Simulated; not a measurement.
**Nudged elastic band run: CH4BFSi**

Input file:

```yaml
crystal:
  periodic: [false, false, false]
  atoms:
    - { symbol: B, position_ang: [-0.069814, 1.654382, -0.314531] }
    - { symbol: Si, position_ang: [0.536828, -0.19639, -0.409488] }
    - { symbol: C, position_ang: [-0.270541, -1.430402, 0.55174] }
    - { symbol: F, position_ang: [-1.290906, -1.189513, 1.359633] }
    - { symbol: H, position_ang: [-0.997243, 1.900132, 0.416778] }
    - { symbol: H, position_ang: [0.44361, 2.540873, -0.950978] }
    - { symbol: H, position_ang: [1.642056, -0.783796, -1.212619] }
    - { symbol: H, position_ang: [0.006009, -2.495285, 0.559467] }
basis:
  gaussian: { orbitals: def2-SVP }
hamiltonian:
  xc: pbe0
neb:
  order_check: false
  images: 4
  f_tol: 0.05
  max_iterations: 60
  climbing: false
  final_atoms:
    - { symbol: B, position_ang: [-0.07092275, 1.65407882, -0.31385547] }
    - { symbol: Si, position_ang: [0.5388152, -0.19593388, -0.41092087] }
    - { symbol: C, position_ang: [-0.2697467, -1.42956375, 0.55025945] }
    - { symbol: F, position_ang: [-1.28975558, -1.18611991, 1.35822338] }
    - { symbol: H, position_ang: [0.44300134, 2.54277739, -0.94695772] }
    - { symbol: H, position_ang: [-1.00047467, 1.89557246, 0.4160267] }
    - { symbol: H, position_ang: [1.64528075, -0.78553364, -1.21130617] }
    - { symbol: H, position_ang: [0.00380141, -2.49527649, 0.55853269] }
  initial_path:
    images:
      - { positions_ang: [[-0.069814, 1.654382, -0.314531], [0.536828, -0.19639, -0.409488], [-0.270541, -1.430402, 0.55174], [-1.290906, -1.189513, 1.359633], [-0.997243, 1.900132, 0.416778], [0.44361, 2.540873, -0.950978], [1.642056, -0.783796, -1.212619], [0.006009, -2.495285, 0.559467]] }
      - { positions_ang: [[-0.06070547, 1.66417311, -0.30501783], [0.55090172, -0.16800074, -0.3520917], [-0.28637736, -1.46089783, 0.50451154], [-1.38706188, -1.24537229, 1.22223709], [-0.51511097, 2.1031759, 0.48565799], [-0.01104897, 2.36490424, -1.04067689], [1.71604617, -0.74143605, -1.04406132], [-0.00664424, -2.51654534, 0.52944313]] }
      - { positions_ang: [[-0.05159694, 1.67396423, -0.29550466], [0.56497544, -0.13961147, -0.2946954], [-0.30221372, -1.49139367, 0.45728308], [-1.48321777, -1.30123158, 1.08484118], [-0.03297893, 2.3062198, 0.55453798], [-0.46570795, 2.18893548, -1.13037579], [1.79003634, -0.6990761, -0.87550365], [-0.01929747, -2.53780568, 0.49941926]] }
      - { positions_ang: [[-0.05181869, 1.67390359, -0.29536955], [0.56537288, -0.13952025, -0.29498197], [-0.30205486, -1.49122602, 0.45698697], [-1.48298769, -1.30055297, 1.08455926], [0.25506993, 2.43474887, 0.28179084], [-0.75452488, 2.05987538, -0.85697485], [1.79068129, -0.69942363, -0.87524108], [-0.01973899, -2.53780398, 0.49923239]] }
      - { positions_ang: [[-0.06137072, 1.66399121, -0.30461251], [0.55209404, -0.16772706, -0.35295142], [-0.28590078, -1.46039488, 0.50362321], [-1.38637163, -1.24333644, 1.22139132], [0.34903564, 2.48876313, -0.33258344], [-0.87749977, 1.97772392, -0.22047407], [1.71798102, -0.74247863, -1.04327363], [-0.00796879, -2.51654024, 0.52888254]] }
      - { positions_ang: [[-0.07092275, 1.65407882, -0.31385547], [0.5388152, -0.19593388, -0.41092087], [-0.2697467, -1.42956375, 0.55025945], [-1.28975558, -1.18611991, 1.35822338], [0.44300134, 2.54277739, -0.94695772], [-1.00047467, 1.89557246, 0.4160267], [1.64528075, -0.78553364, -1.21130617], [0.00380141, -2.49527649, 0.55853269]] }
```

Run as:

```bash
$ dft run input.yaml --threads 1 --pin off --max-ram 2048MiB --backend cpu --events-out ev --progress --plain --runs-dir out
```

Output, in part (warnings, iteration lines, the closing report on the highest movable image, with atoms numbered from 0):

```
NEB end point (image 0): max|allowed force component| = 6.498e-3 eV/Å (the criterion of neb.relax_end_points is 1.000e-2)
NEB end point (image 5): max|allowed force component| = 1.137e-2 eV/Å (the criterion of neb.relax_end_points is 1.000e-2)
NEB iter   1: max|band force component| = 1.773e1 eV/Å  barrier→ = 4.4389 eV  barrier← = 4.4389 eV  Δτ_max = 0.1958 Å  (158 SCF iters)
NEB iter   2: max|band force component| = 3.554e0 eV/Å  barrier→ = 0.8014 eV  barrier← = 0.8014 eV  Δτ_max = 0.1990 Å  (126 SCF iters)
NEB iter   3: max|band force component| = 1.404e0 eV/Å  barrier→ = 0.4718 eV  barrier← = 0.4718 eV  Δτ_max = 0.1274 Å  (137 SCF iters)
NEB iter   4: max|band force component| = 9.510e-1 eV/Å  barrier→ = 0.4085 eV  barrier← = 0.4085 eV  Δτ_max = 0.0893 Å  (120 SCF iters)
NEB iter   5: max|band force component| = 5.556e-1 eV/Å  barrier→ = 0.3967 eV  barrier← = 0.3967 eV  Δτ_max = 0.0358 Å  (122 SCF iters)
NEB iter   6: max|band force component| = 3.028e-1 eV/Å  barrier→ = 0.3939 eV  barrier← = 0.3939 eV  Δτ_max = 0.0119 Å  (114 SCF iters)
NEB iter   7: max|band force component| = 1.348e-1 eV/Å  barrier→ = 0.3927 eV  barrier← = 0.3927 eV  Δτ_max = 0.0177 Å  (109 SCF iters)
NEB iter   8: max|band force component| = 4.183e-2 eV/Å  barrier→ = 0.3917 eV  barrier← = 0.3917 eV  Δτ_max = 0.0000 Å  (218 SCF iters)
Total energy: -12355.45515811 eV, -454.0546022323 hartree
Atom 0 at    -0.057258     1.684364    -0.295338 Å, force     0.007333    -0.012991    -0.000029 eV/Å
Atom 1 at     0.549615    -0.223762    -0.305150 Å, force     0.014298     0.020188    -0.024379 eV/Å
Atom 2 at    -0.349149    -1.502451     0.451986 Å, force    -0.050232     0.001369    -0.011951 eV/Å
Atom 3 at    -1.521072    -1.324272     1.073097 Å, force    -0.048163    -0.026196    -0.057164 eV/Å
Atom 4 at     0.489157     2.504630     0.399804 Å, force     0.136328     0.043154    -0.097773 eV/Å
Atom 5 at    -0.977406     2.048640    -0.983670 Å, force    -0.132258    -0.033413     0.106611 eV/Å
Atom 6 at     1.859356    -0.648979    -0.866752 Å, force     0.050201     0.013067     0.078665 eV/Å
Atom 7 at     0.006756    -2.538169     0.526026 Å, force     0.022493    -0.005177     0.006019 eV/Å
Dipole moment:     0.243897     0.125804    -0.158899 e Å
```

The run converged. No image climbed, so the highest image needn't sit at the top of the path.

Final band (atoms are numbered from 1 in the order of the input):

| image | path coordinate (Å) | energy (eV) | dihedral H6–B1–Si2–C3 (°) |
| --- | --- | --- | --- |
| 0 | 0.00 | 0.00 | -180 |
| 1 | 0.84 | 0.12 | -141 |
| 2 | 1.67 | 0.39 | -106 |
| 3 | 2.51 | 0.39 | -74 |
| 4 | 3.34 | 0.12 | -39 |
| 5 | 4.18 | 0.00 | 0 |

The run took 98 s on 1 thread of Arm Neoverse V1, on a shared host, peak memory 0.25 GiB.
